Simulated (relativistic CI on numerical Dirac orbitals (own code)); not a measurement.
# Electric-dipole transitions in Og¹¹⁴⁺

Calculated at this level of theory: Dirac-Coulomb-Breit CI, separate exchange-only KLI orbitals for each configuration, QED by a radiative potential, unscaled Slater integrals (own radial code, finite nucleus).

Configuration list (outside the closed core 1s2): 2s2, 2s.2p, 2p2, 2p.3s, 2s.3s, 2p.3p, 2s.3p, 2s.3d, 2s.4s, 2s.4p, 2s.4d, 2s.4f, 2s.5s, 2s.5p, 2s.5d, 3s2, 2s.5f, 2s.5g, 3s.3p, 3p2. Levels of other configurations are missing.

```csv
λ vac (nm),Lower,Upper,A (s⁻¹),log gf,S velocity/length
0.02964,2s.2p 3P°_1 [3],2s.3d 3D_2 [21],1.34e+16,-0.05,0.99
0.04582,2s.2p 3P°_2 [5],2s.3d 3D_3 [25],1.11e+16,0.39,1.00
0.04610,2s.2p 1P°_1 [6],2s.3d 1D_2 [26],1.00e+16,0.20,1.00
0.07702,2s.2p 3P°_2 [5],2p2 3P_2 [9],1.90e+15,-0.07,1.00
0.07724,2s.3s 3S_1 [11],2p.3s 3P°_2 [41],1.86e+15,-0.08,1.02
0.07732,2s2 1S_0 [1],2s.2p 1P°_1 [6],2.40e+15,-0.19,1.01
0.07761,2s.2p 3P°_1 [3],2p2 1D_2 [8],1.85e+15,-0.08,1.01
0.07793,2s.2p 1P°_1 [6],2p2 3P_2 [9],1.83e+15,-0.08,1.01
0.12644,2s.3p 3P°_2 [19],2s.4d 3D_3 [35],1.19e+15,0.30,1.00
0.12656,2s.3p 1P°_1 [20],2s.4d 1D_2 [37],1.07e+15,0.11,1.00
0.12693,2s.3d 3D_2 [21],2s.4f 3F°_3 [36],2.40e+15,0.61,1.00
0.12694,2s.3d 3D_1 [22],2s.4f 3F°_2 [38],2.19e+15,0.42,1.00
0.13698,2s.3d 3D_3 [25],2s.4f 3F°_4 [39],2.40e+15,0.78,1.00
0.13733,2s.3d 1D_2 [26],2s.4f 1F°_3 [40],2.27e+15,0.65,1.00
0.26086,2s.3s 3S_1 [11],2s.3p 3P°_2 [19],3.08e+14,0.20,1.01
0.26260,2s.3p 3P°_1 [12],2s.3d 3D_2 [21],1.80e+14,-0.03,1.00
0.26350,2p.3s 3P°_1 [17],2p.3p 3D_2 [23],2.45e+14,0.11,1.03
0.27180,2s.4p 3P°_2 [31],2s.5d 3D_3 [53],2.37e+14,0.26,1.00
0.27259,2s.4d 3D_1 [34],2s.5f 3F°_2 [56],3.87e+14,0.33,1.00
0.27264,2s.4d 3D_2 [33],2s.5f 3F°_3 [54],4.29e+14,0.53,1.00
0.29129,2s.4d 3D_3 [35],2s.5f 3F°_4 [57],4.51e+14,0.71,1.00
0.29189,2s.4f 3F°_3 [36],2s.5g 3G_4 [58],7.45e+14,0.93,1.00
0.29189,2s.4d 1D_2 [37],2s.5f 1F°_3 [60],4.31e+14,0.59,1.00
0.29202,2s.4f 3F°_2 [38],2s.5g 3G_3 [59],7.09e+14,0.80,1.00
0.30056,2s.4f 3F°_4 [39],2s.5g 3G_5 [61],7.42e+14,1.04,1.00
0.30073,2s.4f 1F°_3 [40],2s.5g 1G_4 [62],7.21e+14,0.94,1.00
0.63809,2s.4s 3S_1 [27],2s.4p 3P°_2 [31],7.36e+13,0.35,1.01
0.64181,2s.4p 3P°_1 [28],2s.4d 3D_2 [33],6.60e+13,0.31,1.01
1.2803,2s.5s 3S_1 [45],2s.5p 3P°_2 [49],2.33e+13,0.46,1.02
1.2863,2s.5p 3P°_1 [46],2s.5d 3D_2 [51],2.23e+13,0.44,1.03
```

Terms are leading LS components. Brackets give the number of a level in order of energy, since labels repeat. The list gives strong lines, with weight on those to low levels, among the lowest 66 of 76 levels, so that lines to higher ones, which can be the strongest, are missing. Levels whose partners in the same complex of configurations lie outside the list can be far off, and so can their lines. Rates are taken at the computed energies, electric ones in the length gauge. A velocity-to-length ratio far from 1 marks an uncertain rate.

At this charge energies of transitions that change n are usually good to better than 1 %, and those within a shell (Δn = 0) to a few per cent.

LS names give the leading component of a level, which can be under half, so a name can repeat, a term be missing and a line seem to break the LS rules.

Timing: the calculation behind this needed 1.3 s (wall time) on one thread (processor not recorded).
